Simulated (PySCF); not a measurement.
## Core-level binding energies of AsH2(CF3)

Species: AsH2(CF3), CH₂AsF₃.
Bonds: As1–C4, C4–F5, C4–F6, C4–F7. Hydrogens: H2, H3 on As1.

Computed with delta-SCF UKS SCAN, pcX-2 on the ionised atom, pcseg-1 elsewhere, spin-free X2C in PySCF. These are vertical core ionisation energies against the vacuum level, from separate self-consistent calculations with and without the core hole.

**Question.** What binding energy does each computed site have?

**Answer.** 
```
 atom(s)                  environment  level  binding energy (eV)  count
F5/F6/F7         fluorine bonded to C   F 1s               693.96      3
      C4  carbon bonded to As and 3 F   C 1s               297.89      1
```

**Question.** Express the binding energy of F 1s of F5/F6/F7 in atomic units and per mole.

**Answer.** 693.96 eV = 25.5026 Eh = 66957 kJ/mol.

**Question.** Which effective nuclear charge Zeff reproduces each element's mean 1s value in the hydrogen-like formula E = 13.606 eV × Zeff²?

**Answer.** C (Z = 6): mean 297.9 eV, Zeff = 4.68, Z − Zeff = 1.32; F (Z = 9): mean 694.0 eV, Zeff = 7.14, Z − Zeff = 1.86. Means run over the listed sites, weighted by atom count.

Topologically equivalent atoms share the value of their first member; where this conformer doesn't relate them by symmetry, their own values could differ. No level of arsenic is listed. Isolated species at its PBE0-D3(BJ)/def2-SVP geometry, gas phase.

The run took about 5 s of CPU time (one thread, shared machine).
